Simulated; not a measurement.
H$_{8}$N$_{3}$Si$_{3}$, charge -1, singlet, geometry from GFN2-xTB (a state made from the parent by changing its charge) (a gas-phase anion, which may not be bound at this level). Base run: HF/STO-3G run with an electronic-structure code.

Here is a job for the program.
Input:
```yaml
crystal:
  periodic: [false, false, false]
  atoms:
    - {symbol: N, position_ang: [0.97128942, 1.38993730, -0.17320413]}
    - {symbol: Si, position_ang: [1.75330031, -0.08677387, -0.17183149]}
    - {symbol: N, position_ang: [0.66248570, -1.48036245, -0.15613117]}
    - {symbol: Si, position_ang: [-0.99162389, -1.34963151, 0.24420475]}
    - {symbol: N, position_ang: [-1.68418900, 0.15527348, -0.17831757]}
    - {symbol: Si, position_ang: [-0.66363073, 1.57086144, 0.14513596]}
    - {symbol: H, position_ang: [2.68707511, -0.34638794, 0.97568392]}
    - {symbol: H, position_ang: [2.57572476, -0.34018384, -1.39231583]}
    - {symbol: H, position_ang: [1.10062366, -2.37593949, -0.02010163]}
    - {symbol: H, position_ang: [-1.72116822, -2.42527539, -0.48092993]}
    - {symbol: H, position_ang: [-1.25108403, -1.52069039, 1.69505650]}
    - {symbol: H, position_ang: [-2.05396142, 0.17396467, -1.11494531]}
    - {symbol: H, position_ang: [-1.28959927, 2.62358772, -0.70135263]}
    - {symbol: H, position_ang: [-1.06735281, 1.87460119, 1.54734565]}
basis:
  gaussian:
    orbitals: STO-3G
hamiltonian:
  xc: hf
total_charge: -1
```

Variants of this job, named by their change:

| change | ΔE vs base (eV) | <S^2> |
|---|---|---|
| base | 0.00 | 0.000 |
| charge = -1; multiplicity = 3 | 6.43 | 2.015 |
| reference = unrestricted | 0.00 | 0.000 |
| charge = 1; multiplicity = 1 | 4.67 | 0.000 |
| charge = -2; multiplicity = 2 | 17.28 | 0.758 |
| charge = -1; multiplicity = 5 | 15.36 | 6.020 |
| charge = 0; multiplicity = 4 | 4.66 | 3.764 |
| charge = 0; multiplicity = 2 | -3.90 | 0.759 |

All states are at the same geometry, so the differences are vertical. Another spin state of an ion may lie lower. Anions depend strongly on diffuse functions, and one that lies above the neutral species isn't bound at this level. A row whose <S^2> is well above S(S+1) is a mixture of spin states.
